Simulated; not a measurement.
Computed with an electronic-structure code on PBE0-D4/def2-TZVP structures; ΔE is electronic, products minus reactants. CCSD(T)/CBS is the MP2 limit (def2-TZVPP, def2-QZVPP) plus CCSD(T) − MP2 in def2-TZVPP, frozen cores. This one scheme is used for every species. DFT in def2-TZVPP. B3LYP here is the variant with VWN-RPA as its local correlation; programs differ in this. Each species was taken in one conformer, which may not be the lowest.

Reaction (redistribution): `[SiH3][SiH2][SiH2][SiH3]` + `COB(F)S` → `FB(S)[SiH2][SiH3]` + `CO[SiH2][SiH3]`

(1) Is it downhill or uphill in electronic energy at CCSD(T)/CBS, and by how much? (Best estimate.)

(2) What do these levels give: r2SCAN-D4, PBE0-D4, B3LYP-D4, B2PLYP, r2SCAN, B3LYP, HF/def2-TZVPP, MP2/def2-TZVPP, CCSD/def2-TZVPP, CCSD(T)/def2-TZVPP, HF/CBS(def2), MP2/CBS(def2)? (Best estimate.)

Largest T1 diagnostic among the species: 0.015.

Answers

(1) The program gave: Uphill: ΔE = +79.5 kJ/mol.

(2) Computed: r2SCAN-D4 84.0, PBE0-D4 88.6, B3LYP-D4 78.9, B2PLYP 75.9, r2SCAN 83.2, B3LYP 74.6, HF/def2-TZVPP 75.6, MP2/def2-TZVPP 79.4, CCSD/def2-TZVPP 80.5, CCSD(T)/def2-TZVPP 81.1, HF/CBS(def2) 74.5, MP2/CBS(def2) 77.8 kJ/mol.

From PBE to PBE0 (25 % exact exchange), in def2-TZVPP and without D4, ΔE moves by +3.5 kJ/mol. In def2-TZVPP, CCSD(T) changes the Hartree–Fock value by +5.5 kJ/mol (the triples alone add +0.6 kJ/mol) and MP2 changes it by +3.8 kJ/mol. The D4 term adds +4.3 kJ/mol with B3LYP and +2.6 kJ/mol with PBE0; it sums over pairs of atoms, weighted by their polarisabilities, and B3LYP, whose exchange is more repulsive, gets the larger term.

Wall-clock times of runs on species here (9 to 14 atoms): PBE0-D4/def2-TZVPP single point (4 runs), 3 to 4 s each on 2 to 4 threads; B3LYP-D4/def2-TZVPP single point (4 runs), 4.3 to 7 s each on 2 to 4 threads; MP2/def2-QZVPP single point (3 runs), 25 to 29 s each on 4 threads; PBE0-D4/def2-TZVP vibrational analysis (3 runs), 2.9 to 3.4 min each on 4 threads. They ran on various AMD EPYC and Arm Neoverse processors (where recorded). Some hosts were shared, and the program was a development build.
